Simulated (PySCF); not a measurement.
Geometry:
```json
{"atom": "C1", "x (Å)": "-1.840", "y (Å)": "0.747", "z (Å)": "0.262"}
{"atom": "C2", "x (Å)": "-1.276", "y (Å)": "-0.472", "z (Å)": "0.975"}
{"atom": "F3", "x (Å)": "-2.311", "y (Å)": "-1.378", "z (Å)": "1.199"}
{"atom": "Si4", "x (Å)": "0.103", "y (Å)": "-1.399", "z (Å)": "-0.003"}
{"atom": "C5", "x (Å)": "1.546", "y (Å)": "-0.234", "z (Å)": "0.018"}
{"atom": "C6", "x (Å)": "2.490", "y (Å)": "0.527", "z (Å)": "0.049"}
{"atom": "C7", "x (Å)": "3.552", "y (Å)": "1.382", "z (Å)": "0.087"}
{"atom": "N8", "x (Å)": "4.446", "y (Å)": "2.102", "z (Å)": "0.123"}
{"atom": "H9", "x (Å)": "-1.047", "y (Å)": "1.473", "z (Å)": "0.103"}
{"atom": "H10", "x (Å)": "-2.628", "y (Å)": "1.206", "z (Å)": "0.856"}
{"atom": "H11", "x (Å)": "-2.259", "y (Å)": "0.463", "z (Å)": "-0.701"}
{"atom": "H12", "x (Å)": "-0.932", "y (Å)": "-0.187", "z (Å)": "1.978"}
{"atom": "H13", "x (Å)": "-0.317", "y (Å)": "-1.605", "z (Å)": "-1.389"}
{"atom": "H14", "x (Å)": "0.472", "y (Å)": "-2.626", "z (Å)": "0.700"}
```

- geometry: GFN2-xTB
- NMR shieldings at PBE0/pcSseg-1/GIAO
- run in PySCF
- fast rotation and ring inversion assumed for equivalent nuclei, no solvent, no relativistic terms, one computed conformer

Scale: $^{13}$C against TMS (reference shieldings calculated alike).

Do the $^{13}$C shifts follow the atomic charges (in e)? Tabulate both.

## Answers


```tsv
atoms	hybridisation	δ (ppm)	σ para (ppm)	Hirshfeld	IAO	Mulliken	ESP-fitted
C7	sp	111.1	-190	+0.09	+0.14	-0.13	+0.53
C6	sp	90.3	-152	-0.01	-0.05	+0.22	-0.22
C5	sp	90.1	-160	-0.10	-0.26	-0.24	-0.12
C2	sp3	88.7	-151	-0.01	-0.07	-0.13	+0.20
C1	sp3	21.9	-84	-0.12	-0.43	-0.28	-0.36
```

Correlation coefficients of δ with charge over these carbons: Hirshfeld +0.78, IAO +0.87, Mulliken +0.41, ESP-fitted +0.73; with the paramagnetic shielding -0.99. With so few points, grouped by hybridisation, these coefficients are fragile. Charge is one influence among several: hybridisation and low-lying excitations act through the paramagnetic term.

Shifts are as computed. Against solution values, carbons near 30 ppm lie about +3 ppm off and those near 130 ppm about +5 ppm. Of 1211 compounds with measured shifts, 218 miss one by over three times the rms of a fit or turn the order of signals round; such compounds aren't used in these exercises.

Timing: the PBE0/pcSseg-1 NMR shielding run behind this (14 atoms in its input) took 56 s of wall time on one thread of Arm Neoverse N1, with a peak memory of 0.77 GiB. The host was shared, so the time is rough.
